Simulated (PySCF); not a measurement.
Excitation energy of At by level of theory

At [Xe] 4f14 5d10 6s2 6p5 (2P) → At [Xe] 4f14 5d10 6s1 6p6 (2S), as a difference of total energies. All numbers are calculated (PySCF 2.14, the spin-free X2C one-electron Hamiltonian (Gaussian nucleus), in aug-cc-pVTZ-DK3 (9s8p6d3f, 84 functions)). Correlated levels: valence: [Xe] 4f14 5d10 frozen. The calculations carry no spin-orbit coupling.

```json
{"method": "UHF", "excitation energy (eV)": "14.691"}
{"method": "MP2 (valence)", "excitation energy (eV)": "13.045"}
{"method": "SCS-MP2 (valence)", "excitation energy (eV)": "12.834"}
{"method": "CCSD (valence)", "excitation energy (eV)": "10.925"}
{"method": "CCSD(T) (valence)", "excitation energy (eV)": "4.964"}
```

Q: How much does correlation contribute at CCSD(T) (valence)?

A: 4.964 − (14.691) = -9.727 eV, measured against UHF.

A first-order spin-orbit estimate (lowest level to lowest level, LS coupling) adds 0.846 eV.

The upper state lies above the first ionisation limit, where it may autoionise and the basis confines it.

The coupled-cluster amplitudes are large for the upper state (T1 above 0.03 or a double amplitude above 0.15), so a single reference is strained.
